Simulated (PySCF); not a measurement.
trans-dichloroethylene (C2H2Cl2), SMILES Cl/C=C/Cl. Atoms are numbered in the order given.

```xyz
6

Cl    -0.0505     2.1576     0.0000
C      0.4457     0.4977     0.0000
C     -0.4457    -0.4977     0.0000
Cl     0.0505    -2.1576     0.0000
H      1.5256     0.3421     0.0000
H     -1.5256    -0.3421     0.0000
```

Geometry: TPSSh-D3(BJ)/def2-SVP.

Two levels are set side by side: PBE/pcSseg-2 (PySCF) and KT2/pcSseg-2 (PySCF). GIAO shifts against HCl (³⁵Cl), TMS (¹H), TMS (¹³C) at the same level; non-relativistic, no solvent, atoms listed together averaged. Without spin–orbit terms, shifts of atoms bonded to Cl or Br come out too high at both levels. Differences are taken from unrounded values.

| quantity | PBE |
|---|---|
| δ(³⁵Cl) of Cl1, Cl4 (ppm) | 251.9 |
| δ(¹³C) of C2, C3 (ppm) | 138.5 |
| δ(¹H) of H5, H6 (ppm) | 6.79 |

These are the PBE values. What does KT2 give? (An estimate is asked for; the answer gives what the named calculation found.)


| quantity | KT2 | PBE minus KT2 |
|---|---|---|
| δ(³⁵Cl) of Cl1, Cl4 (ppm) | 235.3 | 16.6 |
| δ(¹³C) of C2, C3 (ppm) | 130.6 | 7.9 |
| δ(¹H) of H5, H6 (ppm) | 6.72 | 0.08 |

Rough cost on one machine, each run with all the roots and properties that it gave: KT2 against PBE within a factor of 2.
